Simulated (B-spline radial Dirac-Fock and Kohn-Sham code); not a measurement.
Electron-impact ionisation of Kr⁺

System: krypton as Kr⁺, configuration 1s2 2s2 2p6 3s2 3p6 3d10 4s2 4p5.

Model: the relativistic binary-encounter-Bethe (RBEB) model with Dirac-Fock orbital kinetic energies; direct ionisation only. Program: a radial finite-basis atomic code. For shells bound by less than 100 eV the term U + B of the denominator is divided by n when n is 3 or more, and by 2 for n = 1, 2 in singly charged ions. Excitation-autoionisation and multiple ionisation are left out; it is a semi-empirical estimate, least reliable for totals near the maximum.

Orbital inputs (open shells are filled statistically over j, and the NIST value is set on the highest orbital of the configuration average):

| subshell | N | B (eV) | source of B | U (eV) |
| --- | --- | --- | --- | --- |
| 1s | 2 | 14425.6 | Dirac-Fock −ε | 18075.7 |
| 2s | 2 | 1973.5 | Dirac-Fock −ε | 3640.3 |
| 2p1/2 | 2 | 1777.4 | Dirac-Fock −ε | 3594.2 |
| 2p3/2 | 4 | 1723.1 | Dirac-Fock −ε | 3399.0 |
| 3s | 2 | 317.4 | Dirac-Fock −ε | 879.9 |
| 3p1/2 | 2 | 246.5 | Dirac-Fock −ε | 817.8 |
| 3p3/2 | 4 | 238.1 | Dirac-Fock −ε | 780.4 |
| 3d3/2 | 4 | 114.8 | Dirac-Fock −ε | 653.4 |
| 3d5/2 | 6 | 113.4 | Dirac-Fock −ε | 644.4 |
| 4s | 2 | 42.70 | Dirac-Fock −ε | 129.4 |
| 4p1/2 | 1.67 | 25.14 | NIST ionisation energy + computed splitting | 98.03 |
| 4p3/2 | 3.33 | 24.36 | NIST ionisation energy | 93.51 |

```
T (eV)  total (b)  K shell (b)  L shell (b)  M shell (b)  N shell (b)
    30   2.72e+07            –            –            –     2.72e+07
    40   6.64e+07            –            –            –     6.64e+07
    50   9.30e+07            –            –            –     9.30e+07
    70   1.20e+08            –            –            –     1.20e+08
   100   1.30e+08            –            –            –     1.30e+08
   150   1.25e+08            –            –     1.13e+06     1.23e+08
   200   1.15e+08            –            –     2.48e+06     1.12e+08
   300   9.74e+07            –            –     4.31e+06     9.30e+07
   500   7.48e+07            –            –     6.11e+06     6.87e+07
  1000   4.90e+07            –            –     6.73e+06     4.23e+07
  2000   3.05e+07            –         2610     5.70e+06     2.48e+07
  3000   2.26e+07            –        13200     4.76e+06     1.78e+07
  5000   1.53e+07            –        23100     3.56e+06     1.17e+07
 10000   8.81e+06            –        26700     2.23e+06     6.55e+06
 15000   6.35e+06         3.69        24800     1.66e+06     4.66e+06
 20000   5.03e+06         36.6        22600     1.34e+06     3.67e+06
 30000   3.63e+06         80.2        18900       986000     2.63e+06
 50000   2.44e+06          112        14500       674000     1.75e+06
100000   1.49e+06          119         9940       416000     1.06e+06
200000     984000          109         7090       279000       698000
300000     818000          103         6100       233000       579000
 1e+06     630000          103         5080       182000       443000
```

On this grid the total peaks at 100 eV with 1.30 × 10⁻¹⁶ cm², about 4.1 times the lowest threshold.
